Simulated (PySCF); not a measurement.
B(H)3(CO) (CH3BO), SMILES B.[C-]#[O+] (of its parts, which are bonded in the computed structure), neutral, multiplicity 1. Geometry: PBE-D3(BJ)/def2-TZVP. The isomer is the one that the SMILES or the coordinates give; other isomers of the formula were not compared.

TDDFT-B3LYP/def2-SVPD (PySCF) puts the lowest singlet excitations at 6.05, 6.32, 6.32, 8.07, 8.20, 8.20 eV.

Question: What are the lowest excitation roots from ADC(2)/aug-cc-pVDZ run with PySCF? (Estimate from the structure and the level; the computed values follow.)

Answer: 7.26, 7.32, 7.32, 8.08, 8.85, 8.85 eV. S1 differs by 1.21 eV (second minus first; roots are paired by order, and the bases may differ).
